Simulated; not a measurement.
Reactions of C3H2O2, SMILES `C#CC(=O)O`.

Gas-phase electronic energies from the program, PBE0-D4/def2-TZVP geometries. CBS: MP2 limit from def2 TZ/QZ plus the TZ coupled-cluster correction, frozen cores. This one scheme is used for every species. DFT in def2-TZVPP. For Se outer-core shells are correlated without core-valence functions, which leaves a few kJ/mol of doubt a bond. Scalar relativity is left out up to krypton. One conformer a species, not always the lowest.

```csv
reaction,PBE-D4 (eV)
`C#CC(=O)O` + H₂S → `C#CC(=O)S` + H₂O,0.20
`C#CC(=O)O` + `FB[SeH]` → `C#C[Se]BF` + `O=CO`,0.20
`C#CC(=O)O` + silanol → `O=C(O)O[SiH3]` + acetylene,-0.14
`C#CC(=O)O` + `N=CO` → `C#COC=N` + `O=CO`,0.86
```

Problem. Give the CCSD(T)/CBS values in the same order. (Best estimate.)

Solution. The program gave: 0.23, 0.17, -0.23, 0.93 eV.

Largest T1 diagnostic: 0.017, for `C#CC(=O)S`.

Wall-clock times of runs on species here: PBE0-D4/def2-TZVP vibrational analysis (12 runs), 0.8 s to 2.8 min each. They ran on 2 threads of various AMD EPYC, Arm Neoverse and Intel Xeon processors (where recorded). Some shared hosts; development build.
